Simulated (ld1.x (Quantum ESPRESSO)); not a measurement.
Pseudopotential generation for Pm: PAW, PBE, fully relativistic.

```
Element                 : Pm
Generator               : ld1.x (Quantum ESPRESSO) 7.5
Type                    : PAW
Functional              : PBE
Relativity              : fully relativistic
Frozen core             : [Kr] 4d10
Valence charge          : 15
Reference configuration : 4f5 5s2 5p6 5d0 6s2 6p0
Partial waves           : 5s (bound): rcut 1.85, rcutus 2.55 bohr; 6s (bound): rcut 1.85, rcutus 2.55 bohr; 5p (bound): rcut 2.55, rcutus 2.95 bohr; 6p (bound, empty): rcut 2.55, rcutus 2.95 bohr; 5d (bound, empty): rcut 2.55, rcutus 2.80 bohr; 5d channel at 0.2 Ry: rcut 2.55, rcutus 2.80 bohr; 4f (bound): rcut 1.35, rcutus 1.60 bohr; 4f channel at 0.5 Ry: rcut 1.35, rcutus 1.60 bohr
Local potential         : all-electron potential smoothed inside 2.75 bohr (lloc = -2)
Core correction         : Bessel-smoothed model core, default radius (core density twice the valence density)
Augmentation charge     : BESSEL, radius 1.35 bohr
```

Open shells are filled in proportion to 2j + 1 (rel_dist='average').

All-electron outer shells of the reference configuration (PBE, scalar-relativistic, ld1.x):

| shell | level (eV) | outermost node (bohr) | outermost maximum (bohr) |
| --- | --- | --- | --- |
| 4p | -236.70 | 0.31 | 0.58 |
| 4d | -122.76 | 0.29 | 0.60 |
| 5s | -41.87 | 0.70 | 1.29 |
| 5p | -22.67 | 0.75 | 1.46 |
| 6s | -3.54 | 1.74 | 3.72 |
| 4f | -2.15 | – | 0.64 |
| 5d | -1.80 | 0.86 | 2.20 |
| 6p | -1.22 | 2.10 | 5.02 |

What the tests gave:

```json
{"Configuration tests": "test run stopped at test 5 of 7 (negative rho), 1 before it not solved; not counted: 4f4 5s2 5p6 5d0 6s0 6p0 (solver errors, printed error -1320 eV)"}
```

The ghost test of this file was not conclusive.

Generation and tests took about 4 s on one core of a shared server CPU.
